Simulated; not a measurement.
Gas-phase electronic energies from the program, PBE0-D4/def2-TZVP geometries. CCSD(T)/CBS adds triple-zeta CCSD(T) − MP2 to the extrapolated MP2 energy (def2 sets, frozen cores). Functionals use def2-TZVPP. HSE06 is defined as in plane-wave codes. def2 core potentials past Kr. For Ge, Sn outer-core shells are correlated without core-valence functions, which leaves a few kJ/mol of doubt a bond. Scalar relativity is left out up to krypton. Close contacts that the SMILES don't draw, and that count in the energies: Sn···O 2.65 Å in `CC(=O)[O][SnH3]`.

`CC(=O)[O][SnH3]` + digermane → `[GeH3][SnH3]` + `CC(=O)[O][GeH3]`  (redistribution)

**Question.** Is it downhill or uphill in electronic energy at CCSD(T)/CBS, and by how much? (Best estimate.)

**Answer.** The calculation gave: Nearly level: ΔE = +0.2 kcal/mol.

**Question.** What do these levels give: HSE06-D4, PBE-QIDH, r2SCAN0, CAM-B3LYP, SCS-MP2/def2-TZVPP, SCS-MP2/def2-QZVPP? (Estimate.)

**Answer.** The calculation gave: HSE06-D4 -0.6, PBE-QIDH -1.1, r2SCAN0 -0.8, CAM-B3LYP -1.1, SCS-MP2/def2-TZVPP -1.6, SCS-MP2/def2-QZVPP -1.0 kcal/mol.

**Question.** What do rigid-rotor, harmonic-oscillator terms from PBE0-D4/def2-TZVP frequencies (298.15 K, 1 bar) make of the CCSD(T)/CBS value? (Best estimate.)

**Answer.** The calculation gave: ΔZPE = +0.2 kcal/mol, ΔH = +0.4 kcal/mol, ΔS = 6 J/(mol·K), ΔG = -0.1 kcal/mol.

Largest T1 diagnostic among the species: 0.016.

From PBE to PBE0 (25 % exact exchange), in def2-TZVPP and without D4, ΔE moves by −0.9 kcal/mol. In def2-TZVPP, CCSD(T) changes the Hartree–Fock value by +2.3 kcal/mol (the triples alone add +0.5 kcal/mol) and MP2 changes it by +1.7 kcal/mol.

Wall-clock times of runs on species here (8 to 11 atoms): PBE0-D4/def2-TZVPP single point (4 runs), 2.1 to 3.6 s each on 2 to 4 threads; CCSD(T)/def2-TZVPP single point (4 runs), 1.9 s to 5 min each on 2 to 4 threads, plus one NVIDIA H100 GPU for one of the runs. They ran on Arm Neoverse V1 or Arm Neoverse V2 (where recorded). Some hosts and some GPUs were shared, so the times are rough. The program was a development build.
